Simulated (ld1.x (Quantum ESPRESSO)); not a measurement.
Scattering properties, TM potential for Cs (Z = 55)

```json
{"Element": "caesium (Cs)", "Generator": "ld1.x (Quantum ESPRESSO) 7.5", "Type": "norm-conserving Troullier–Martins (Kleinman–Bylander form)", "Functional": "LDA (PZ)", "Relativity": "scalar-relativistic", "Frozen core": "[Kr] 4d10 5s2", "Valence charge": "7", "Reference configuration": "5p6 5d0 6s0 6p1", "Partial waves": "6s (bound, empty): rc 3.65 bohr; 5p (bound): rc 2.85 bohr; 5d (bound, empty): rc 3.60 bohr", "Local potential": "all-electron potential smoothed inside 2.80 bohr (lloc = -1)", "Core correction": "a·sin(br)/r model core, default radius (core density twice the valence density)"}
```

Occupied shells without a wave of their own: 6p. They enter only through the test configuration that unscreens the potential, and ld1.x also counts them in the model core charge.

The phase is arctan(r·u′/u) with u = r·R(r), unwrapped; energies in Ry, scanned from -3 to 5 Ry. A pole is an energy at which the radial function vanishes at the test radius. The pseudo phase is shifted by a multiple of π to meet the all-electron one at the reference energy, and phase errors are pseudo minus all-electron; the curves can meet again beyond the range given. Levels narrower than the energy grid can be missing from the lists of poles.

```
channel  radius (bohr)  reference energy (Ry)  poles, all-electron      poles, pseudo  unbroken range about the reference energy with phases within 0.05 rad  phase error 1 Ry above the reference energy (rad)
      s           3.95                  -0.21          -2.05, 1.21  -1.64, 0.90, 3.02                                                            -1.6 to 0.7                                             -0.055
      p           3.95                  -1.09          -1.01, 1.98        -1.01, 2.12                                                              below 0.2                                             +0.011
      d           3.95                  -0.09           0.41, 3.42         0.41, 3.33                                                              below 1.5                                             -0.003
```

Note: ghost state, extra bound levels that the all-electron valence spectrum of the same l lacks: s at -22.4 eV. A true bound ghost makes a file unfit for plane-wave use. ld1.x takes every shell without a wave as core, so the model core holds the 6p electrons as well and exchange and correlation see them twice. This cancels in the reference configuration, but the file is broken for other ones, and its errors say nothing about a proper core correction.

Phases in the s channel:

```
E (Ry)  all-electron  pseudo
 -3.00         1.405   1.409
 -2.76         1.394   1.400
 -2.52         1.378   1.389
 -2.28         1.344   1.376
 -2.04        -1.612   1.358
 -1.80        -1.758   1.323
 -1.56        -1.792  -1.766
 -1.32        -1.825  -1.826
 -1.08        -1.867  -1.871
 -0.84        -1.930  -1.935
 -0.60        -2.040  -2.045
 -0.36        -2.280  -2.281
 -0.12        -2.962  -2.965
  0.12        -3.975  -4.001
  0.36        -4.383  -4.418
  0.60        -4.545  -4.588
  0.84        -4.631  -4.691
  1.08        -4.688  -4.778
  1.32        -4.731  -4.893
  1.56        -4.768  -5.197
  1.80        -4.805  -6.913
  2.04        -4.845  -7.573
  2.28        -4.897  -7.714
  2.52        -4.974  -7.779
  2.76        -5.114  -7.821
  3.00        -5.465  -7.851
  3.24        -6.501  -7.878
  3.48        -7.290  -7.903
  3.72        -7.541  -7.930
  3.96        -7.650  -7.961
  4.20        -7.712  -8.001
  4.44        -7.753  -8.060
  4.68        -7.782  -8.169
  4.92        -7.805  -8.444
```

Time and hardware: the run behind this took 2.2 s of wall time on one thread (processor not recorded).
